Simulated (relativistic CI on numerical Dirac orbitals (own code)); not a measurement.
Computed by Dirac-Coulomb-Breit CI, KLI orbitals optimised for each configuration, QED by a radiative potential, unscaled Slater integrals (own radial code, finite nucleus).

The strongest absorption lines from the ground level of an ion, among the configurations computed and to levels below about 1240 eV (vacuum wavelength in nm, gf): 1.8330 (2.5), 1.8409 (3.5), 1.8487 (4), 1.8828 (0.15), 2.0825 (0.72), 2.1516 (1), 3.6054 (2.5), 3.7768 (0.69).

(1) Which ion is it?
A. Bk⁶³⁺
B. Fr⁵³⁺
C. Bh⁷³⁺
D. Bk⁶⁵⁺

Answers

(1) A. Bk⁶³⁺ has 34 electrons and the ground level 4s²4p⁴ ³P2; the strongest line goes to 4s²4p³4d ³D°3. The pattern of lines fixes the number of electrons, and along that sequence the line energies rise steadily with the charge (about as its square where n changes within one kind of shell, about linearly where n is kept but much faster in heavy ions where fine structure, which grows about as Z⁴, sets the gap, and irregularly where shells cross), which fixes Z. Configurations outside the model, such as inner-shell arrays, can give stronger lines. At this charge energies of transitions that change n are usually good to better than 1 %, and those within a shell (Δn = 0) to a few per cent.

LS names give the leading component of a level, which can be under half, so a name can repeat, a term be missing and a line seem to break the LS rules.

Cost: the calculation behind this took 2.5 s of wall time on one thread of Arm Neoverse V1. The host was shared, so the time is rough.
